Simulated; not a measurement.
Reactions of H8O2Si3, SMILES `O[SiH](O)[SiH2][SiH3]`.

Calculated with an electronic-structure code (gas phase, PBE0-D4/def2-TZVP geometries, no zero-point term in ΔE). CCSD(T)/CBS adds triple-zeta CCSD(T) − MP2 to the extrapolated MP2 energy (def2 sets, frozen cores). This one scheme is used for every species. Open shells (•) are unrestricted, without spin–orbit coupling. def2 core potentials past Kr. For Br, Te outer-core shells are correlated without core-valence functions, which leaves a few kJ/mol of doubt a bond. Scalar relativity is left out up to krypton. Each species was taken in one conformer, which may not be the lowest.

```tsv
reaction	MP2/CBS(def2) (kJ/mol)	CCSD(T)/CBS(def2) (kJ/mol)
`O[SiH](O)[SiH2][SiH3]` + H₂Te → `[SiH3][SiH2][TeH]` + `O[SiH2]O`	-83	-69
`O[SiH](O)[SiH2][SiH3]` → `[SiH3]`• + `O[SiH](O)[SiH2]`•	330	328
`O[SiH](O)[SiH2][SiH3]` → `[SiH2][SiH3]`• + `O[SiH]O`•	335	333
`O[SiH](O)[SiH2][SiH3]` + HBr → `O[SiH](O)Br` + `[SiH3][SiH3]`	-122	-113
`O[SiH](O)[SiH2][SiH3]` + `O[SiH](O)F` → `O[SiH](O)O[SiH](O)F` + `[SiH3][SiH3]`	-148	-145
`O[SiH](O)[SiH2][SiH3]` + `BN[SiH2]F` → `BN([SiH3])[SiH2]F` + `O[SiH](O)[SiH3]`	-37	-30
`O[SiH](O)[SiH2][SiH3]` + `O[SiH2]S` → `[SiH3][SiH2]O[SiH2]S` + `O[SiH2]O`	-106	-100
`O[SiH](O)[SiH2][SiH3]` + `O[SiH2]S` → `[SiH3]O[SiH2]S` + `O[SiH](O)[SiH3]`	-100	-94
`O[SiH](O)[SiH2][SiH3]` + H₂S → `O[SiH](S)[SiH2][SiH3]` + H₂O	33	37
`O[SiH](O)[SiH2][SiH3]` + `C[O][AlH2]` → `C[O][AlH][SiH2][SiH3]` + `O[SiH2]O`	-20	-21
```

Largest T1 diagnostic: 0.015, for `[SiH2][SiH3]`•.

Wall-clock times of runs on species here (2 to 14 atoms): PBE0-D4/def2-TZVP relaxation (24 runs), 0.6 s to 3.4 min each on 2 to 4 threads, plus one NVIDIA H100 GPU for 2 of the runs; PBE0-D4/def2-TZVP vibrational analysis (19 runs), 0.8 s to 3.1 min each on 2 to 4 threads, plus one NVIDIA H100 GPU for one of the runs. They ran on various AMD EPYC, Arm Neoverse and Intel Xeon processors (where recorded). Some hosts and some GPUs were shared with other jobs. The program was a development build.
